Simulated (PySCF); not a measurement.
Species: C7H5N2O (doublet state).
Cartesian coordinates in Å at the GFN2-xTB level; atoms count from 1:
```
atom  x, y, z in Å
N1     0.764    3.236    0.450
C2     0.491    2.126    0.526
C3     0.124    0.755    0.579
C4    -1.316    0.360    0.288
C5    -1.236   -1.103   -0.201
C6     0.176   -1.322   -0.602
C7     1.033   -0.345    0.019
C8     2.339   -0.077   -0.498
N9     3.372    0.129   -0.939
O10    0.822   -0.116    1.409
H11   -1.930    0.465    1.182
H12   -1.715    1.014   -0.489
H13   -1.927   -1.300   -1.023
H14   -1.511   -1.787    0.613
H15    0.510   -2.024   -1.338
```

The hyperfine couplings belong to this conformer and change with its torsions.

As a line formula: `N#C[C@@]12CC[CH][C@]1(C#N)O2` [radical].

Computed with PySCF, UKS B3LYP, pcH-1 on C H N O, non-relativistic, mean-field spin-orbit, GIAO. One conformer (not necessarily the lowest) at the GFN2-xTB geometry, without solvent, vibrations or thermal averaging. A GFN2-xTB geometry isn't a minimum of the functional, and hyperfine couplings can be far from their values at a DFT geometry. The SCF solution wasn't tested for stability.

Task: Match the computed a_iso(13C) values +81.2, -45.8, +35.6, -25.9, +9.0, +2.1, -2.0 MHz with the sites C2; C3; C4; C5; C6; C7; C8.

Result: 
```
site  a_iso (MHz)  ρ(0) (bohr⁻³)                 position  distance from C6 (Å)  spin population  largest |T| (MHz)
  C2         -2.0        -0.0017          3 bonds from C6                  3.64            -0.02                3.4
  C3        +35.6        +0.0317          2 bonds from C6                  2.39            +0.09               19.8
  C4         +9.0        +0.0080          2 bonds from C6                  2.42            +0.01                2.2
  C5        -25.9        -0.0230           1 bond from C6                  1.48            -0.08                2.2
  C6        +81.2        +0.0722  largest spin population                  0.00            +0.94              149.0
  C7        -45.8        -0.0408           1 bond from C6                  1.44            -0.09                8.7
  C8         +2.1        +0.0019          2 bonds from C6                  2.50            +0.01                1.3
```

ρ(0) is the spin density at the nucleus and T the dipolar tensor. The largest Mulliken spin populations are on C6 (+0.94), C7 (-0.09), C3 (+0.09) and C5 (-0.08). C6 is the only atom above +0.15. The angles at C6 add up to 359.6°, so it is planar; its axial dipolar tensor and the negative coupling of its proton fit spin in a p orbital normal to that plane.

Run time: the PySCF run behind this (15 atoms in its input) needed 98 s of wall time on one thread of Arm Neoverse V1, with a peak memory of 0.96 GiB. The host was shared with other jobs.
